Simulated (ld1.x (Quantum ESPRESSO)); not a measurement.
**Building the TM semilocal potential for uranium (U) (PBE, scalar-relativistic).**

| Item | Value |
| --- | --- |
| Element | U (Z = 92) |
| Generator | ld1.x (Quantum ESPRESSO) 7.5 |
| Type | norm-conserving Troullier–Martins (semilocal form) |
| Functional | PBE |
| Relativity | scalar-relativistic |
| Frozen core | [Xe] 4f14 5d10 6s2 |
| Valence charge | 12 |
| Reference configuration | 5f4 6p6 6d0 7s2 7p0 |
| Partial waves | 6p (bound): rc 1.80 bohr; 6d (bound, empty): rc 3.50 bohr; 5f (bound): rc 1.70 bohr; 7s (bound): rc 3.60 bohr |
| Local potential | the s channel |
| Core correction | Bessel-smoothed model core inside 1.80 bohr |

Poles of the logarithmic derivatives, all-electron (AE) and pseudo (PS). s: poles at -3.3, 0.7 (AE) and 0.7, 3.3 (PS) Ry. p: poles at -1.5, 1.8 (AE) and -1.5, 1.7 (PS) Ry. d: poles at 0.3, 3.5 (AE) and 0.3, 3.3 (PS) Ry. f: poles at -0.0, 2.3 (AE) and -0.0, 2.3 (PS) Ry. Test radius 3.89 bohr.

- Cutoffs needed: 90 Ry and 100 Ry (the cutoffs (Ry, on a coarse ladder) from which the occupation-weighted sum of valence levels, in a spherical-Bessel basis at the reference potential, stays within 10 and 1 mRy of its value at 400 Ry)
- Ghost test: no extra level below or beside the all-electron valence levels (p, d, f, s tested); the semilocal form is local in each channel, so this says nothing of the separable form that plane-wave codes build from it (spherical-Bessel basis up to 400 Ry, 20 bohr box)
- Configuration tests: 1 of 7 tests not solved or not reliable; not counted: 5f3 6p6 6d0 7s2 7p1 (solver errors, printed error -29.2 eV)

Time and hardware: the calculation behind this took 3.6 s of wall time on one thread (processor not recorded).
